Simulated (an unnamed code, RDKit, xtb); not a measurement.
System: heptafluoropropyl methyl ether, C4H3F7O, charge 0, multiplicity 1. SMILES: C(F)(F)(C(C(F)(F)F)(F)F)OC

Atoms: C1, O2, C3, F4, F5, C6, F7, F8, C9, F10, F11, F12, H13, H14, H15. Bonds: C1-O2, C1-H13, C1-H14, C1-H15, O2-C3, C3-F4, C3-F5, C3-C6, C6-F7, C6-F8, C6-C9, C9-F10, C9-F11, C9-F12.

Optimised bond lengths (Å) and angles (degrees) at several levels: GFN-FF with xtb; MMFF94 with RDKit; UFF with RDKit; GFN1-xTB with xtb; GFN2-xTB with xtb; B3LYP-D3(BJ)/def2-TZVP with the unnamed code. The force-field and GFN1-xTB runs started from the B3LYP structure (Cs). The GFN2-xTB run started from a rattled copy of it and ended with one small imaginary frequency (14i cm⁻¹), so that structure is not a confirmed minimum.

```
coordinate  GFN-FF  MMFF94    UFF  GFN1-xTB  GFN2-xTB  B3LYP-D3(BJ)/def2-TZVP
----------  ------  ------  -----  --------  --------  ----------------------
C1-O2        1.387   1.419  1.412     1.436     1.439                   1.442
C1-H13       1.095   1.094  1.112     1.093     1.091                   1.089
C1-H14       1.094   1.094  1.109     1.089     1.086                   1.085
O2-C3        1.418   1.429  1.417     1.331     1.322                   1.337
C3-F4        1.337   1.357  1.389     1.356     1.363                   1.363
C3-C6        1.552   1.519  1.540     1.566     1.556                   1.556
C6-F7        1.336   1.366  1.385     1.339     1.345                   1.348
C6-C9        1.549   1.509  1.538     1.564     1.554                   1.558
O2-C1-H13    108.2   110.9  111.6     110.2     110.2                   110.4
O2-C1-H14    108.0   108.2  108.4     105.9     104.7                   105.1
H13-C1-H14   110.7   108.2  107.2     110.2     110.6                   110.2
H13-C1-H15   110.8   110.2  110.6     110.1     110.4                   110.5
C1-O2-C3     109.2   111.8  110.7     116.6     115.7                   116.5
```
